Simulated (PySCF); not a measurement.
Consider 3-fluoroaniline, `Nc1cccc(F)c1` (C6H6FN). Numbering: `[NH2:1][c:2]1[cH:3][cH:4][cH:5][c:6]([F:7])[cH:8]1` These are map numbers, not IUPAC locants.

Level of theory: ωB97X-D3(BJ)/ma-def2-TZVP single points in PySCF, grid level 2; every species was optimised with PBE0-D3(BJ)/def2-SVP. ωB97X-D3(BJ) is ωB97X-V with D3(BJ) in place of VV10. Zero-point and thermal terms (298.15 K, 1 bar) come from unscaled PBE0-D3(BJ)/def2-SVP harmonic frequencies, with soft modes damped to free rotors in the entropy.

Question: What are the vertical and the adiabatic ionisation energy for forming the radical cation?

Answer: 8.10 eV vertical and 7.85 eV adiabatic, the latter with zero-point energy.

Question: Where does the unpaired spin of the relaxed radical cation sit?

Answer: C5 (aromatic carbon) 0.44, N1 (aryl amine nitrogen) 0.32, C3 (aromatic carbon) 0.31, C4 (aromatic carbon) -0.15 (intrinsic atomic orbital populations).

Question: What oxidation potential follows in water (IEF-PCM), given that Fc+/Fc comes at 4.52 V absolute with this functional and basis?

Answer: In the gas phase ΔG of oxidation is 7.828 eV, and solvation is -29.1 kJ/mol for the parent and -247.5 kJ/mol for the product, so the absolute potential is 5.57 V, or 1.05 V against Fc+/Fc. Fc+/Fc in water, 4.52 V, is ωB97X-D3(BJ)/ma-def2-TZVP on PBE0-D3(BJ)/def2-SVP structures with GFN2-xTB thermal terms. Benchmark calculations put it near 5.0 V in acetonitrile and DMSO, so it is about 0.5 V low, and the value against it can read up to that much too high. The solvent is electrostatics only, on gas-phase structures; the absolute scale refers to an electron at rest in vacuum.

Question: How far is −ε(HOMO) from the vertical value by ΔSCF?

Answer: −ε(HOMO) = 8.30 eV, which is 0.20 eV above the ΔSCF value.

Time and hardware: the PySCF run behind this (14 atoms in its input) took 29 min (wall time) on one thread of Arm Neoverse V1, with a peak memory of 1.6 GiB. The host was shared, so the time is rough.
